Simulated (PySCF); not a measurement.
H6BP, charge +1, doublet, geometry from GFN2-xTB (a state made from the parent by changing its charge; the spin is typed, not shown lowest). Base run: PySCF with HF/def2-SV(P).

PySCF was given this input:
```python
from pyscf import gto, scf

mol = gto.M(
    atom='''
B     0.452468    1.031752    0.709243
H     1.556634    1.120764    1.166773
H     0.547867    1.946340   -0.053854
H    -0.125136    0.998201    1.754775
P    -0.199921   -0.436466   -0.303201
H     0.470160   -0.696380   -1.479839
H    -1.504052   -0.327519   -0.731364
H    -0.208990   -1.653179    0.345310
''',
    basis='def2-sv(p)',
    charge=1,
    spin=1,
    verbose=4,
)

mf = scf.UHF(mol)
mf.kernel()
mf.analyze()
```

Each row names what was changed in the base input (with any setting that the change needs).

| change | ΔE vs base (µEh) | fitting functions |
|---|---|---|
| base | 0.0 | - |
| auxbasis = def2-tzvp-ri | -2471 | 279 |
| exchange = seminumerical (SGX) (with mf = sgx.sgx_fit(mf, auxbasis='def2-universal-jfit'); with mf.with_df.dfj = True) | -361 | 166 |
| auxbasis = def2-universal-jkfit | -1.7 | 311 |
| auxbasis = cc-pvtz-jkfit | 18.4 | 380 |
| auxbasis = autoaux | -585 | 317 |
| auxbasis = even-tempered beta=3.0 | -529 | 218 |
| auxbasis = cc-pvqz-jkfit | 10.4 | 560 |
| only_dfj = on; auxbasis = def2-universal-jfit | -392 | 166 |
| auxbasis = even-tempered beta=2.0 | 35.4 | 328 |

A fitting set is made for a task (jfit for Coulomb, jkfit for Coulomb and exchange, ri for correlation) and for a family of orbital bases.

Open shells are given as the SCF converged; they aren't shown to be the lowest states, and a large step between rows can be another state.
